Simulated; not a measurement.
A relaxation, step by step

CH$_{5}$BBrN, singlet, PBE0-D4/def2-TZVP. Settings:

```yaml
hamiltonian: {xc: pbe0, dispersion: d4}
relax: {f_tol: 0.005, max_steps: 200}
```

Start, a step off a saddle point along its unstable mode:

B1  (-1.083, -0.525, 0.764)
Br2  (0.075, -2.707, -1.019)
N3  (-0.202, 0.090, 0.209)
C4  (0.603, 1.216, -0.100)
H5  (0.108, -1.387, -0.583)
H6  (-1.928, -1.252, 1.247)
H7  (0.245, 2.046, 0.508)
H8  (1.656, 1.033, 0.130)
H9  (0.526, 1.487, -1.156)
(Å)

```csv
step,energy less the last (meV),largest force component (eV/Å)
1,479.0,3.247
2,155.2,0.674
3,91.0,0.496
4,60.0,0.562
5 (rejected trial),93.1,1.982
6,16.5,0.302
7,6.4,0.071
8,3.9,0.068
9,2.4,0.200
10,0.7,0.064
11,0.6,0.078
12,0.0,0.003
13,0.0,0.004
```

Step 3, positions (Å) and forces (eV/Å):

```tsv
atom	x	y	z	Fx	Fy	Fz
B1	-1.194	-0.449	0.888	0.224	-0.113	-0.236
Br2	0.313	-2.827	-1.270	0.008	0.432	0.146
N3	-0.281	0.164	0.304	-0.215	0.429	0.338
C4	0.583	1.220	-0.081	-0.016	-0.185	-0.050
H5	0.137	-1.502	-0.649	0.030	-0.496	-0.201
H6	-2.015	-1.131	1.366	-0.044	0.022	0.047
H7	0.330	2.135	0.465	0.051	-0.076	-0.071
H8	1.627	0.969	0.130	-0.026	-0.005	0.007
H9	0.500	1.422	-1.153	-0.012	-0.010	0.021
```

Step 8, positions (Å) and forces (eV/Å):

```json
{"atom": "B1", "x": "-1.287", "y": "-0.403", "z": "0.981", "Fx": "0.018", "Fy": "0.014", "Fz": "-0.012"}
{"atom": "Br2", "x": "0.622", "y": "-2.594", "z": "-1.448", "Fx": "0.042", "Fy": "-0.046", "Fz": "-0.052"}
{"atom": "N3", "x": "-0.402", "y": "0.277", "z": "0.447", "Fx": "-0.036", "Fy": "-0.029", "Fz": "0.019"}
{"atom": "C4", "x": "0.563", "y": "1.146", "z": "-0.091", "Fx": "0.030", "Fy": "-0.007", "Fz": "-0.021"}
{"atom": "H5", "x": "0.130", "y": "-1.517", "z": "-0.639", "Fx": "-0.044", "Fy": "0.068", "Fz": "0.060"}
{"atom": "H6", "x": "-2.116", "y": "-1.071", "z": "1.469", "Fx": "-0.007", "Fy": "-0.007", "Fz": "0.005"}
{"atom": "H7", "x": "0.476", "y": "2.140", "z": "0.356", "Fx": "0.014", "Fy": "-0.005", "Fz": "-0.010"}
{"atom": "H8", "x": "1.575", "y": "0.774", "z": "0.099", "Fx": "-0.020", "Fy": "0.013", "Fz": "-0.006"}
{"atom": "H9", "x": "0.440", "y": "1.248", "z": "-1.173", "Fx": "0.003", "Fy": "-0.003", "Fz": "0.016"}
```

Step 9, positions (Å) and forces (eV/Å):

```json
{"atom": "B1", "x": "-1.316", "y": "-0.391", "z": "1.011", "Fx": "-0.036", "Fy": "-0.026", "Fz": "0.025"}
{"atom": "Br2", "x": "0.736", "y": "-2.442", "z": "-1.490", "Fx": "-0.137", "Fy": "0.200", "Fz": "0.185"}
{"atom": "N3", "x": "-0.422", "y": "0.263", "z": "0.461", "Fx": "0.067", "Fy": "0.040", "Fz": "-0.056"}
{"atom": "C4", "x": "0.561", "y": "1.097", "z": "-0.106", "Fx": "-0.051", "Fy": "0.001", "Fz": "0.041"}
{"atom": "H5", "x": "0.099", "y": "-1.477", "z": "-0.609", "Fx": "0.140", "Fy": "-0.188", "Fz": "-0.182"}
{"atom": "H6", "x": "-2.153", "y": "-1.035", "z": "1.516", "Fx": "0.003", "Fy": "0.004", "Fz": "-0.002"}
{"atom": "H7", "x": "0.501", "y": "2.103", "z": "0.319", "Fx": "0.008", "Fy": "-0.021", "Fz": "-0.007"}
{"atom": "H8", "x": "1.564", "y": "0.705", "z": "0.087", "Fx": "-0.010", "Fy": "0.007", "Fz": "-0.021"}
{"atom": "H9", "x": "0.429", "y": "1.178", "z": "-1.189", "Fx": "0.016", "Fy": "-0.016", "Fz": "0.016"}
```

Last step (13):

```tsv
atom	x (Å)	y (Å)	z (Å)
B1	-1.3178	-0.3903	1.0118
Br2	0.7303	-2.4435	-1.4860
N3	-0.4239	0.2634	0.4608
C4	0.5587	1.0963	-0.1045
H5	0.1160	-1.4744	-0.6167
H6	-2.1557	-1.0332	1.5176
H7	0.5028	2.1016	0.3212
H8	1.5616	0.7027	0.0831
H9	0.4281	1.1774	-1.1873
```

The run took about 37 s on 4 CPU threads of an Arm Neoverse V1 (shared host).
